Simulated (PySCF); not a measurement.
An unknown shows these calculated signals:

¹H NMR (400 MHz, computed): δ 3.61 (s, 3H), 1.53 (m, 1H), 1.00 (m, 2H), 0.71 (m, 2H).

¹³C{¹H} NMR (computed): δ 183.3 (C), 54.8 (CH3), 14.8 (CH), 11.6 (CH2).

[PySCF: shieldings: GIAO B97-2/pcSseg-2; PBE0-D3(BJ)/def2-TZVP geometry; no solvent model; one conformer; no relativistic terms; rapidly exchanging positions averaged]

References, each an isolated molecule treated in the same way: ¹H, ¹³C against TMS.

Q: Which of these does the molecule contain: a Si–H bond, a (CH3)2CH unit, a three-membered ring, an amide, an ester, a methoxy group?

A: 
- A Si–H bond: no.
- A (CH3)2CH unit: no.
- A three-membered ring: yes.
- An amide: no.
- An ester: yes (δC 183.3).
- A methoxy group: yes (δC 54.8; δH 3.61 (s)).

The data belong to `COC(=O)C1CC1`, C5H8O2; they needn't prove each group on their own.

Carbon signals by region: 1 in the far downfield region (above 160 ppm), 1 at 50–100 ppm, 2 below 50 ppm. Above 160 ppm: 183.3, ester carbonyl carbon.

Shifts are as computed. Against solution values, carbons near 30 ppm lie about +3 ppm off and those near 130 ppm about +7 ppm. Of 1211 compounds with measured shifts, 218 miss one by over three times the rms of a fit or turn the order of signals round; such compounds aren't used in these exercises. Multiplicities follow the n + 1 count of equivalent neighbours, as no J values were calculated; m marks all less simple cases, F and P coupling included.

The B97-2/pcSseg-2 NMR shielding run behind this (15 atoms in its input) took 63 s of wall time on one thread of Arm Neoverse V2, with a peak memory of 1.5 GiB. The host was shared with other jobs, which can slow a run.
